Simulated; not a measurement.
Reaction (cleavage of the Si–Ge bond): `F[SiH2][GeH2][SiH3]` + `O[Si]1(Cl)CO1` → `[SiH3]O[Si]1(Cl)CO1` + `F[SiH2][GeH3]`

Computed with an electronic-structure code on PBE0-D4/def2-TZVP structures; ΔE is electronic, products minus reactants. CCSD(T)/CBS adds triple-zeta CCSD(T) − MP2 to the extrapolated MP2 energy (def2 sets, frozen cores). For Ge outer-core shells are correlated without core-valence functions, which leaves a few kJ/mol of doubt a bond. Scalar relativity is left out up to krypton. One conformer a species, not always the lowest.

`F[SiH2][GeH2][SiH3]`:

Z-matrix (Å, degrees):
```
Si
Ge 1 2.379
F 1 1.607 2 108.9
H 1 1.486 2 112.5 3 119.2
H 1 1.486 2 110.8 3 -118.2
Si 2 2.379 1 111.1 3 51.3
H 2 1.541 1 107.8 3 171.8
H 2 1.540 1 110.0 3 -71.0
H 6 1.487 2 109.4 1 56.6
H 6 1.486 2 109.7 1 -63.0
H 6 1.487 2 110.6 1 176.6
```

`O[Si]1(Cl)CO1`:

Z-matrix (Å, degrees):
```
Si
Cl 1 2.016
C 1 1.788 2 122.4
O 1 1.620 2 106.0 3 159.3
O 1 1.631 2 119.1 3 -61.9
H 3 1.087 1 122.5 2 -6.6
H 3 1.088 1 123.2 2 159.5
H 4 0.960 1 116.6 2 168.4
```

`[SiH3]O[Si]1(Cl)CO1`:

Z-matrix (Å, degrees):
```
Si
O 1 1.648
H 1 1.482 2 108.3
H 1 1.481 2 108.0 3 -119.3
H 1 1.483 2 109.8 3 120.3
Si 2 1.601 1 150.2 3 -110.7
C 6 1.783 2 124.6 1 161.3
Cl 6 2.028 2 109.3 1 2.4
O 6 1.627 2 119.2 1 -136.0
H 7 1.088 6 122.3 2 5.6
H 7 1.087 6 122.9 2 -160.3
```

`F[SiH2][GeH3]`:

Z-matrix (Å, degrees):
```
Si
Ge 1 2.380
F 1 1.606 2 109.6
H 1 1.485 2 111.2 3 -119.0
H 1 1.486 2 111.2 3 119.0
H 2 1.539 1 108.9 3 179.7
H 2 1.536 1 110.9 3 60.3
H 2 1.536 1 110.9 3 -60.9
```

```
         level  ΔE (kcal/mol)
MP2/def2-QZVPP          -19.8
  HF/CBS(def2)          -26.6
```

**Question.** What does CCSD(T)/CBS give? (Estimate.)

**Answer.** The calculation gave: -18.8 kcal/mol. The listed levels differ from it by -1.0, -7.8 kcal/mol.

Largest T1 diagnostic among the species: 0.012.

In def2-TZVPP, CCSD(T) changes the Hartree–Fock value by +6.8 kcal/mol (the triples alone add +0.9 kcal/mol) and MP2 changes it by +6.1 kcal/mol. From PBE to PBE0 (25 % exact exchange), in def2-TZVPP and without D4, ΔE moves by −1.8 kcal/mol.

CCSD(T)/CBS has its own doubt, a few kJ/mol and more with outer-core shells, so smaller differences from it don't rank the levels.

Wall-clock times of runs on species here (8 to 11 atoms): PBE0-D4/def2-TZVPP single point (4 runs), 2.1 to 4.4 s each on 2 to 4 threads; MP2/def2-QZVPP single point (4 runs), 15 to 26 s each on 2 to 4 threads; PBE0-D4/def2-TZVP relaxation (4 runs), 15 s to 1.9 min each on 2 to 4 threads; CCSD(T)/def2-TZVPP single point (4 runs), 46 s to 5 min each on 2 to 4 threads; PBE0-D4/def2-TZVP vibrational analysis (2 runs), 70 s to 2.3 min each on 2 threads. They ran on Arm Neoverse V2 or Intel Xeon Platinum 8559C (where recorded). Some hosts were shared, so the times are rough. The program was a development build.
